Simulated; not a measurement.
Correlation energies from several functionals, in hartree. Species: Rh4+ [Kr] 4d5; O4+ [He] 2s2; Li [He] 2s1; Am [Rn] 5f7 7s2. Calculated with a radial shooting solver on a logarithmic mesh with Libxc functionals: non-relativistic Kohn-Sham, PBE, spin-polarised, spherical densities, point nucleus. Every spin shell is full or empty, so the densities are truly spherical. Functionals are evaluated on that one density, not self-consistently.

functional,Rh4+,O4+,Li,Am
PW92,-3.9656,-0.30772,-0.15072,-10.017
PZ,-3.9569,-0.30716,-0.15009,-10.021
Chachiyo,-3.9082,-0.30179,-0.14757,-9.9052
PBE,-2.1588,-0.10089,-0.051003,-5.9723
PBEsol,-2.4511,-0.12483,-0.064390,-6.6658
P86,-2.4459,-0.12123,-0.052195,-6.7025
AM05,-3.6891,-0.27003,-0.13163,-9.4709
OP (B88),-2.0069,-0.13401,-0.061891,-5.0639
TPSS,-2.1607,-0.10277,-0.049222,-5.9702
SCAN,-2.1415,-0.10284,-0.045993,-6.0411
r2SCAN,-2.1573,-0.10319,-0.046039,-6.0531
B95,-2.6372,-0.13225,-0.054075,-7.4560
Tao-Mo,-2.0786,-0.079326,-0.034623,-5.8558

Cost: 4 timed runs behind this took 0.07 to 0.31 s of wall time each, on one thread (processor not recorded).
